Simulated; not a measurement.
The neptunium ion Np42+, 51 electrons, occupied as [Kr] 4d10 4f5 (the NIST ground configuration). Method: non-relativistic Kohn-Sham, PBE, spin-polarised, spherical densities, point nucleus; open shells are filled with parallel spins first (spin-orbit coupling, left out, can overturn this in heavy ions); relativity is left out, which matters for an element this heavy; computed with a radial shooting solver on a logarithmic mesh with Libxc functionals.

Normalised radial functions P(r) = r R(r), r in bohr:

```
   r/bohr * 4d up, o 4f up (the largest magnitude, 2, reaches the edge; | marks zero, & curves that meet)
 0.001598                             &
 0.001802                             &
 0.002031                             &
  0.00229                             &
 0.002582                             &
 0.002911                             &
 0.003283                             &
 0.003701                             &
 0.004173                             &
 0.004705                             &
 0.005305                             &
 0.005981                             &
 0.006744                             &
 0.007604                             &
 0.008573                             &
 0.009744                             &
  0.01099                             &
  0.01239                             &
  0.01397                             o*
  0.01575                             o*
  0.01775                             o*
  0.02002                             o *
  0.02257                             o *
  0.02545                             o  *
  0.02869                             o   *
  0.03235                             o    *
  0.03648                             |o    *
  0.04113                             |o      *
  0.04637                             |o       *
  0.05228                             | o        *
  0.05895                             | o          *
    0.067                             |  o           *
  0.07554                             |   o           *
  0.08517                             |     o          *
  0.09603                             |       o        *
   0.1083                             |         o    *
   0.1221                             |           *o
   0.1376                             |       *       o
   0.1552                             |  *               o
    0.175                         *   |                    o
   0.1973                  *          |                       o
   0.2224           *                 |                         o
   0.2508      *                      |                         o
   0.2828   *                         |                         o
   0.3188  *                          |                       o
   0.3595    *                        |                     o
   0.4053       *                     |                 o
   0.4606            *                |             o
   0.5194                 *           |         o
   0.5856                     *       |      o
   0.6603                         *   |   o
   0.7444                           * | o
   0.8394                            *|o
   0.9464                             &
    1.067                             &
```

4d up: eigenvalue -2295.3 eV, 1 radial node at r = 0.163 bohr, <r> = 0.327 bohr, 90 % of the charge inside 0.477 bohr. 4f up: eigenvalue -1986.6 eV, 0 radial nodes, <r> = 0.300 bohr, 90 % of the charge inside 0.449 bohr.

Cost: the calculation behind this took 0.17 s (wall time) on one thread (processor not recorded).
